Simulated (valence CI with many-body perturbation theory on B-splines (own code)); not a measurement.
The numbers below are computed, except where a source is named.
## Ladder of approximations for Rg⁷⁸⁺

Level of theory: relativistic CI+MBPT: five valence electrons over a frozen Dirac-Fock core [Ar] 3d10, radial functions for each j: 9 s, 9 p, 8 d, 6 f, 3 g, 1 h, with the one-electron correlation potential Σ1, the two-electron term Σ2, the three-electron term Σ3, Breit, model QED; selected CI, second order for the rest (own B-spline code, finite nucleus).

No measured spectrum was set against this ion. As an estimate, large intervals hold to a few tenths of a per cent, small ones and those within an open d or f shell to about a per cent. Among the levels kept, up to 610 cm⁻¹ of a level comes from second order outside the variational space, and about a tenth of that is noise between levels of different J, which matters for small intervals. The start configuration was taken from a lighter ion of the sequence.

Each rung adds one term. CI alone is the Dirac-Coulomb CI over the frozen core; QED comes last and gives the full result, which names the levels. Energies are above (4s^2 4p1/2^2 4p3/2) J=3/2 on the same rung, in eV.

Levels are named by their leading jj configuration (3d3/2^4 stands for four electrons in 3d with j = 3/2), which in mixed levels can hold well under half, so a name can repeat and another be missing. Letters in brackets count levels of one name in rising energy.

| Level | CI alone | Σ1 | Σ2 | Σ3 | Breit | QED | Full |
| --- | --- | --- | --- | --- | --- | --- | --- |
| (4s^2 4p1/2^2 4d3/2) J=3/2 | 297.7 | -0.48 | -0.34 | +0.01 | -0.17 | -1.93 | 294.8 |
| (4s^2 4p1/2^2 4d5/2) J=5/2 | 476.7 | -0.18 | -0.94 | -0.01 | -2.71 | -1.61 | 471.2 |
| (4s^2 4p1/2^2 4f5/2) J=5/2 | 792.4 | -0.30 | -0.95 | -0.30 | -3.76 | -2.04 | 785.0 |
| (4s^2 4p1/2^2 4f7/2) J=7/2 | 850.5 | -0.07 | -0.89 | -0.34 | -5.41 | -1.87 | 841.9 |
| (4s^2 4p1/2 4p3/2^2) J=3/2 | 896.6 | +0.89 | +0.83 | +0.05 | -9.71 | +0.02 | 888.7 |
| (4s^2 4p1/2 4p3/2^2) J=5/2 | 905.8 | +0.89 | +0.73 | +0.01 | -9.96 | +0.01 | 897.5 |
| (4s^2 4p1/2 4p3/2^2) J=1/2 | 917.8 | +0.89 | +0.62 | -0.02 | -9.59 | +0.01 | 909.7 |
| (4s 4p1/2^2 4p3/2^2) J=5/2 | 1107.5 | +0.58 | +0.60 | +0.12 | -4.12 | -5.65 | 1099.1 |
| (4s 4p1/2^2 4p3/2^2) J=1/2 | 1134.8 | +0.57 | +0.15 | +0.06 | -3.94 | -5.53 | 1126.1 |
| (4s 4p1/2^2 4p3/2^2) J=3/2 | 1136.8 | +0.57 | -0.14 | +0.06 | -4.41 | -5.33 | 1127.6 |
| (4s^2 4p1/2 4p3/2 4d3/2) J=5/2 [a] | 1191.9 | +0.41 | +0.54 | +0.07 | -10.23 | -1.93 | 1180.8 |
| (4s^2 4p1/2 4p3/2 4d3/2) J=3/2 [a] | 1193.9 | +0.41 | +0.41 | +0.07 | -10.00 | -1.98 | 1182.8 |
| (4s^2 4p1/2 4p3/2 4d3/2) J=1/2 [a] | 1193.7 | +0.41 | +0.49 | +0.08 | -9.85 | -1.93 | 1182.8 |
| (4s^2 4p1/2 4p3/2 4d3/2) J=7/2 | 1202.0 | +0.41 | +0.49 | +0.04 | -10.54 | -1.92 | 1190.4 |
| (4s^2 4p1/2 4p3/2 4d3/2) J=5/2 [b] | 1229.5 | +0.42 | -0.68 | -0.01 | -10.16 | -1.96 | 1217.1 |
| (4s^2 4p1/2 4p3/2 4d3/2) J=3/2 [b] | 1234.2 | +0.43 | -1.15 | -0.03 | -9.64 | -2.24 | 1221.6 |
| (4s^2 4p1/2 4p3/2 4d3/2) J=1/2 [b] | 1235.1 | +0.42 | -0.93 | -0.02 | -9.71 | -2.08 | 1222.8 |
| (4s^2 4p1/2 4p3/2 4d5/2) J=7/2 [a] | 1356.0 | +0.71 | +0.49 | +0.09 | -12.46 | -1.59 | 1343.2 |
| (4s^2 4p1/2 4p3/2 4d5/2) J=9/2 | 1366.7 | +0.71 | +0.44 | +0.04 | -12.93 | -1.59 | 1353.4 |

The middle columns are the shifts that each term adds.

(1) How does the ionisation energy move along the ladder, and which term matters most?

Answers

(1) CI alone 6443.0, + Σ1 6444.8, + Σ2 6445.7, + Σ3 6445.2, + Breit 6438.5, + QED 6436.9 eV. The largest step is Breit, -6.7 eV.

Run time: the run behind this took 4.2 min (wall time) on one thread of Arm Neoverse V1. The host was shared with other jobs, which can slow a run.
